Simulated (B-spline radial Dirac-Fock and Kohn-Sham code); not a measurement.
# Photoabsorption cross section of Sg by shell

System: the free seaborgium atom, configuration [Rn] 5f14 6d4 7s2 (predicted ground configuration).

Input file task.json (cfg lists n, l and occupation; rrms is the nuclear radius in fm):

```json
{"items": [{
  "Z": 106,
  "q": 0,
  "cfg": [[1, 0, 2], [2, 0, 2], [2, 1, 6], [3, 0, 2], [3, 1, 6], [3, 2, 10], [4, 0, 2], [4, 1, 6], [4, 2, 10], [4, 3, 14], [5, 0, 2], [5, 1, 6], [5, 2, 10], [5, 3, 14], [6, 0, 2], [6, 1, 6], [6, 2, 4], [7, 0, 2]],
  "A": 269,
  "rrms": 5.9666,
  "do": ["binding", "quiet", "photo", "scan"],
  "hv": [21.22, 40.81, 60, 80, 100, 150, 200, 300, 400, 600, 800, 1000, 1253.6, 1486.9, 2000, 2984.4, 4000, 5414.7, 6000, 8047.8, 9251.7, 12000, 15000, 17479.3, 22162.9, 30000, 40000, 59318.2, 80000, 100000, 150000, 200000]
}]}
```

Command: `python xray_run.py task.json out`

Level of theory: a relativistic central-field model (Hartree-Slater potential of the initial state, Latter tail, multipole expansion of the photon field, Dirac-Fock thresholds); a radial atomic solver.

Computed thresholds (eV): K 164741.9, L1 32824.5, L2 31792.2, L3 23923.1, M1 8734.1, M2 8257.6, M3 6365.7, M4 5641.5, M5 5299.9, N1 2451.1, N2 2225.5, N3 1694.7, N4 1345.2, N5 1254.6, N6 793.6, N7 768.3, O1 607.9, O2 510.0, O3 367.9, O4 224.0, O5 202.9, O6 36.54, O7 32.93, P1 100.7, P2 66.79, P3 40.82, P4 6.96, P5 5.86, Q1 8.15.

| photon energy (eV) | total (b) | K (%) | L (%) | M (%) | N (%) | O (%) | P (%) | Q (%) |
| --- | --- | --- | --- | --- | --- | --- | --- | --- |
| 21.22 | 2.594e+07 | – | – | – | – | – | 95.0 | 5.0 |
| 40.81 | 7.343e+06 | – | – | – | – | 23.6 | 74.0 | 2.4 |
| 60 | 8.244e+06 | – | – | – | – | 45.7 | 53.5 | 0.8 |
| 80 | 1.532e+07 | – | – | – | – | 72.2 | 27.5 | 0.2 |
| 100 | 2.284e+07 | – | – | – | – | 90.5 | 9.4 | 0.1 |
| 150 | 1.756e+07 | – | – | – | – | 95.6 | 4.4 | 0.1 |
| 200 | 3.768e+06 | – | – | – | – | 90.1 | 9.7 | 0.2 |
| 300 | 759000 | – | – | – | – | 78.5 | 21.0 | 0.5 |
| 400 | 996700 | – | – | – | – | 89.7 | 10.0 | 0.2 |
| 600 | 1.068e+06 | – | – | – | – | 94.5 | 5.3 | 0.1 |
| 800 | 960400 | – | – | – | 8.5 | 87.3 | 4.1 | 0.1 |
| 1000 | 3.938e+06 | – | – | – | 82.8 | 16.4 | 0.8 | 0.0 |
| 1253.6 | 2.533e+06 | – | – | – | 80.7 | 18.5 | 0.9 | 0.0 |
| 1486.9 | 2.229e+06 | – | – | – | 83.4 | 15.9 | 0.8 | 0.0 |
| 2000 | 1.304e+06 | – | – | – | 83.2 | 15.9 | 0.8 | 0.0 |
| 2984.4 | 558200 | – | – | – | 82.3 | 16.6 | 1.0 | 0.0 |
| 4000 | 284500 | – | – | – | 81.5 | 17.3 | 1.2 | 0.0 |
| 5414.7 | 305000 | – | – | 54.3 | 36.7 | 8.3 | 0.7 | 0.0 |
| 6000 | 328900 | – | – | 66.8 | 26.6 | 6.1 | 0.5 | 0.0 |
| 8047.8 | 181500 | – | – | 70.6 | 23.4 | 5.5 | 0.5 | 0.0 |
| 9251.7 | 140700 | – | – | 73.2 | 21.2 | 5.1 | 0.5 | 0.0 |
| 12000 | 73580 | – | – | 73.1 | 21.1 | 5.2 | 0.6 | 0.0 |
| 15000 | 42020 | – | – | 73.0 | 21.0 | 5.3 | 0.6 | 0.0 |
| 17479.3 | 28550 | – | – | 73.0 | 21.0 | 5.4 | 0.7 | 0.0 |
| 22162.9 | 15570 | – | – | 73.0 | 20.8 | 5.4 | 0.7 | 0.0 |
| 30000 | 15780 | – | 54.7 | 33.0 | 9.4 | 2.5 | 0.4 | 0.0 |
| 40000 | 12710 | – | 73.2 | 19.5 | 5.6 | 1.5 | 0.2 | 0.0 |
| 59318.2 | 4681 | – | 73.9 | 19.0 | 5.4 | 1.5 | 0.3 | 0.0 |
| 80000 | 2161 | – | 74.2 | 18.7 | 5.3 | 1.5 | 0.3 | 0.0 |
| 100000 | 1208 | – | 74.3 | 18.6 | 5.3 | 1.5 | 0.3 | 0.0 |
| 150000 | 418.8 | – | 74.4 | 18.6 | 5.3 | 1.5 | 0.3 | 0.0 |
| 200000 | 723.4 | 72.6 | 20.4 | 5.1 | 1.4 | 0.4 | 0.1 | 0.0 |
